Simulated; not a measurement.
The lawrencium ion Lr16+, 87 electrons, occupied as [Xe] 4f14 5d9.75 5f7 6s2 7s0.25 (fractional occupations, a model configuration).

Method: Dirac Kohn-Sham, exchange-only LDA, spin-unpolarised, spherical densities, finite nucleus; open shells fill j = l - 1/2 first; Fermi nuclear charge, rms radius 5.95 fm (estimated from 0.836 A^(1/3) + 0.57 fm); computed with a radial shooting solver on a logarithmic mesh with Libxc functionals.

Energy parts (hartree):
| part | energy |
|---|---|
| total | -37615.5131 |
| kinetic | 49520.7832 |
| electron-nucleus | -99301.9578 |
| Hartree | 12717.8461 |
| exchange | -552.1847 |

Orbitals (lengths in bohr, moments of r in powers of bohr; r(max) is where P^2 peaks; r(90%) holds 90 % of the orbital's charge):
| orbital | occ. | eigenvalue (hartree) | <r^2> | r(90%) | r(max) |
|---|---|---|---|---|---|
| 1s1/2 | 2 | -5639.991 | 0.0001873 | 0.0215 | 0.006502 |
| 2s1/2 | 2 | -1111.603 | 0.002703 | 0.0753 | 0.04048 |
| 2p1/2 | 2 | -1078.945 | 0.001801 | 0.0643 | 0.02772 |
| 2p3/2 | 4 | -828.2114 | 0.002953 | 0.0801 | 0.03821 |
| 3s1/2 | 2 | -299.2229 | 0.01762 | 0.183 | 0.1152 |
| 3p1/2 | 2 | -283.7259 | 0.01558 | 0.175 | 0.1056 |
| 3p3/2 | 4 | -224.2741 | 0.02157 | 0.204 | 0.1262 |
| 3d3/2 | 4 | -199.8164 | 0.01594 | 0.181 | 0.09606 |
| 3d5/2 | 6 | -188.6644 | 0.01750 | 0.189 | 0.1013 |
| 4s1/2 | 2 | -89.68171 | 0.07984 | 0.381 | 0.2551 |
| 4p1/2 | 2 | -82.35458 | 0.07828 | 0.380 | 0.2497 |
| 4p3/2 | 4 | -65.95798 | 0.1034 | 0.435 | 0.2882 |
| 4d3/2 | 4 | -54.39519 | 0.09980 | 0.435 | 0.2744 |
| 4d5/2 | 6 | -51.53372 | 0.1073 | 0.450 | 0.2849 |
| 4f5/2 | 6 | -36.29992 | 0.09512 | 0.439 | 0.2358 |
| 4f7/2 | 8 | -35.48865 | 0.09848 | 0.446 | 0.2403 |
| 5s1/2 | 2 | -29.89075 | 0.3159 | 0.748 | 0.5136 |
| 5p1/2 | 2 | -26.76357 | 0.3321 | 0.771 | 0.5216 |
| 5p3/2 | 4 | -22.24891 | 0.4320 | 0.878 | 0.5952 |
| 5d3/2 | 4 | -17.59891 | 0.4946 | 0.950 | 0.6220 |
| 5d5/2 | 5.75 | -16.90163 | 0.5288 | 0.982 | 0.6435 |
| 5f5/2 | 6 | -11.43363 | 0.7071 | 1.16 | 0.7070 |
| 5f7/2 | 1 | -11.28626 | 0.7276 | 1.18 | 0.7180 |
| 6s1/2 | 2 | -12.79456 | 1.158 | 1.42 | 0.9983 |
| 6p1/2 | 0 | -11.58563 | 1.274 | 1.49 | 1.043 |
| 6p3/2 | 0 | -10.29879 | 1.584 | 1.66 | 1.173 |
| 6d3/2 | 0 | -8.53606 | 1.945 | 1.84 | 1.294 |
| 6d5/2 | 0 | -8.33388 | 2.043 | 1.89 | 1.330 |
| 7s1/2 | 0.25 | -7.20322 | 3.314 | 2.37 | 1.767 |

The highest occupied level is 7s1/2 at -196.01 eV. The configuration is held as typed, so some empty levels lie below it. The density falls to 0.001 e/bohr^3 at r = 2.44 bohr. Summed over all electrons, <r^2> = 19.63 bohr^2, which gives a Langevin (diamagnetic) susceptibility term of -15.5 x 10^-6 cm^3/mol.

Time and hardware: the calculation behind this took 0.25 s (wall time) on one thread of Arm Neoverse N1. The host was shared, so the time is rough.
